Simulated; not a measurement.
Reactions of C₂H₇InO₂ (`C[O][In]([CH3])[OH]`).

Isolated molecules relaxed with PBE0-D4/def2-TZVP; ΔE leaves out vibrations. CBS: MP2 limit from def2 TZ/QZ plus the TZ coupled-cluster correction, frozen cores. This one scheme is used for every species, atoms too. For atomizations the MP2-based limit and the directly extrapolated one differ by several kJ/mol either way, and by 10 to 25 for some Ge, Se and Sn compounds, so smaller differences from it don't rank the levels. Functionals use def2-TZVPP. Open shells (•) are unrestricted, without spin–orbit coupling. Spin–orbit coupling would lower the free atoms: a little for C, O; strongly for In. Elements past krypton have def2 core potentials. For In outer-core shells are correlated without core-valence functions, so the limit isn't a true one: a few kJ/mol of doubt a bond, and 10 to 20 or more in all where bonds break to atoms. One conformer a species, not always the lowest.

| reaction | LDA (SPW92) (eV) | ωB97X-V (eV) | PBE0-D4 (eV) | CCSD(T)/CBS(def2) (eV) |
| --- | --- | --- | --- | --- |
| `C[O][In]([CH3])[OH]` + H₂S → `C[O][In]([CH3])[SH]` + H₂O | -0.67 | -0.60 | -0.72 | -0.65 |
| `C[O][In]([CH3])[OH]` + H–F → `C[O][In]([OH])[F]` + CH₄ | -0.48 | -0.70 | -0.58 | -0.57 |
| `C[O][In]([CH3])[OH]` + HCl → `[CH3][In]([OH])[Cl]` + CH₃OH | -0.91 | -0.98 | -1.03 | -0.94 |
| `C[O][In]([CH3])[OH]` + CH₃OH → `C[O][In]([CH3])[O]C` + H₂O | 0.07 | 0.08 | 0.07 | 0.04 |
| `C[O][In]([CH3])[OH]` + H₂O → `[CH3][In]([OH])[OH]` + CH₃OH | -0.06 | -0.07 | -0.06 | -0.03 |
| `C[O][In]([CH3])[OH]` + NH₃ → `C[O][In]([CH3])[NH2]` + H₂O | 0.21 | 0.26 | 0.23 | 0.21 |
| `C[O][In]([CH3])[OH]` → 2 C• + 7 H• + In• + 2 O• | 50.34 | 43.84 | 43.51 | 44.04 |
| `C[O][In]([CH3])[OH]` + `C=C(S)Cl` → `C=C(Cl)SC` + `[CH3][In]([OH])[OH]` | -0.66 | -0.62 | -0.66 | -0.68 |
| `C[O][In]([CH3])[OH]` + CH₄ → `[CH3][In]([CH3])[OH]` + CH₃OH | 0.47 | 0.56 | 0.49 | 0.55 |
| `C[O][In]([CH3])[OH]` + NH₃ → `[CH3][In]([NH2])[OH]` + CH₃OH | 0.18 | 0.21 | 0.19 | 0.20 |

Largest T1 diagnostic: 0.017, for `C[O][In]([OH])[F]`.

Wall-clock times of runs on species here (2 to 15 atoms): PBE0-D4/def2-TZVPP single point (18 runs), 0.15 to 7 s each on 2 to 4 threads, plus one NVIDIA H100 GPU for 3 of the runs; PBE0-D4/def2-TZVP vibrational analysis (18 runs), 0.8 s to 5.5 min each on 2 to 4 threads, plus one NVIDIA H100 GPU for 3 of the runs. They ran on various AMD EPYC, Arm Neoverse and Intel Xeon processors (where recorded). Some hosts and some GPUs were shared with other jobs. The program was a development build.
